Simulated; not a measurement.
The numbers below are computed, except where a source is named.
All-electron atom: Ti3+ in [Ar] 3d1. Level of theory: scalar-relativistic Kohn-Sham, Wu-Cohen GGA, spin-polarised, spherical densities, finite nucleus; open shells are filled with parallel spins first; Fermi nuclear charge, rms radius 3.5921 fm (a radial shooting solver on a logarithmic mesh with Libxc functionals).

Unscreened Slater integrals over Kohn-Sham orbitals (cm^-1). They are taken over the spin-up orbitals.

\begin{tabular}{lr}
integral & value \\ \hline
F0(3d,3d) & 160290 \\
F2(3d,3d) & 75849 \\
F4(3d,3d) & 47538 \\
F0(3d,3p) & 172320 \\
F2(3d,3p) & 82770 \\
G1(3d,3p) & 103140 \\
G3(3d,3p) & 62649 \\
F0(3d,3s) & 176910 \\
G2(3d,3s) & 78740 \\
F0(3d,2p) & 220740 \\
F2(3d,2p) & 39081 \\
G1(3d,2p) & 27390 \\
G3(3d,2p) & 15501 \\
F0(3p,3p) & 187630 \\
F2(3p,3p) & 94502 \\
F0(3p,3s) & 193060 \\
G1(3p,3s) & 128510 \\
F0(3p,2p) & 254690 \\
F2(3p,2p) & 49559 \\
G0(3p,2p) & 19574 \\
G2(3p,2p) & 20266 \\
F0(3s,3s) & 199040 \\
F0(3s,2p) & 264490 \\
G1(3s,2p) & 21622 \\
F0(2p,2p) & 691980 \\
F2(2p,2p) & 324270 \\
\end{tabular}

Derived for the open shells (J is the average intra-shell exchange parameter used in DFT+U). 3d: Racah B = F2/49 - 5 F4/441 = 1009 cm^-1, C = 35 F4/441 = 3773 cm^-1, C/B = 3.74, F4/F2 = 0.627, J = (F2 + F4)/14 = 8813 cm^-1.

Timing: the run behind this took 0.14 s on one thread (processor not recorded).
